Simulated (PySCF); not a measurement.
Bonds: Ru1-C3 1.960 Å, Ru1-C6 1.960 Å, Ru1-C8 1.927 Å, Ru1-C10 1.927 Å, C3-O4 1.138 Å, C6-O7 1.138 Å, C8-O9 1.137 Å, C10-O11 1.137 Å. Ru1 carries H2, H5.

[PySCF 2.14: NMR shieldings at PBE0/pcSseg-1 (def2-TZVP on Ru)/GIAO; PBE0-D3(BJ)/def2-SVP geometry; no solvent model; rapidly exchanging positions averaged; one computed conformer; scalar relativity only through the core potential]

Chemical shifts δ = σref − σ; 13C (σref 184.41) and 1H (σref 31.27) against TMS; H2O for 17O (σref 334.56), all at this level.

```csv
atoms,nucleus,count,δ (ppm)
H2/H5,1H,2,-5.28
O4/O7,17O,2,?
C3/C6,13C,2,212.5
O9/O11,17O,2,?
C8/C10,13C,2,215.1
```

Estimate the values marked ?.

Results:


- O9/O11: 422.8 ppm, oxygen bonded to C
- O4/O7: 421.2 ppm, oxygen bonded to C

Ru is described by an effective core potential, so it has no shielding of its own here; spin–orbit effects on the atoms bonded to it, which can be large, are absent, and the values of these neighbours are rough. Shifts are as computed, not scaled to solution data. Of 1211 compounds with measured shifts, 218 miss one by over three times the rms of a fit or turn the order of signals round; such compounds aren't used in these exercises. Unscaled 17O shifts of doubly bonded oxygen tend to come out too high, by tens of ppm or more. Experimental scales use liquid or dissolved standards, which lie at an offset from isolated H2O (liquid H2O: subtract about 36 ppm).

Run time: the PBE0/pcSseg-1 Ru:def2-TZVP NMR shielding run behind this (11 atoms in its input) took 52 s of wall time on one thread of Intel Xeon Platinum 8259CL, with a peak memory of 1.1 GiB. The host was shared with other jobs.
